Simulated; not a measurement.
Neutral mendelevium inside a hard spherical wall (all orbitals vanish at R), configuration held at [Rn] 5f13 7s2 and not refilled when levels cross. Method: scalar-relativistic Kohn-Sham, LDA (Slater exchange, Perdew-Wang correlation), spin-unpolarised, spherical densities, finite nucleus; Fermi nuclear charge, rms radius 5.89 fm (estimated from 0.836 A^(1/3) + 0.57 fm); computed with a radial shooting solver on a logarithmic mesh with Libxc functionals. Eigenvalues in eV, with the zero of energy where the potential of the charges vanishes at infinity; a dash marks a level that is unbound or too diffuse for the functional's potential to be trusted. A positive occupied level is held by the wall or, in an anion where self-interaction has pushed it up, behind a barrier. The pressure on the wall is -dE/dV.

R (bohr)  E (hartree)  kinetic (hartree)    e(6s)    e(6p)   e(5f)   e(7s)  e(7p, empty)  e(6d, empty)  pressure (GPa)
free      -35591.4199          43712.547  -62.004  -25.536  -5.593  -4.288        -0.871        -0.554               0
8         -35591.4097          43712.634  -61.565  -25.104  -5.160  -3.881         0.395         0.044           0.377
6         -35591.3429          43713.019  -60.277  -23.861  -3.885  -2.256         3.788         1.659            5.13
3         -35588.2616          43726.762  -45.064   -9.003  12.598  35.518        61.492        24.685            1390
2.5       -35583.5308          43746.297  -31.827    6.185  27.698  77.361        116.13        47.246            5840
2         -35568.2656          43804.159    0.142   46.660  61.374  183.39        244.94        104.46           31800
1.5       -35505.3579          44024.631   109.41   188.42  151.89  503.98        612.23        286.70          265000

Run times: 7 timed runs behind this took 0.2 to 0.27 s of wall time each (median 0.21 s), on one thread (processor not recorded).
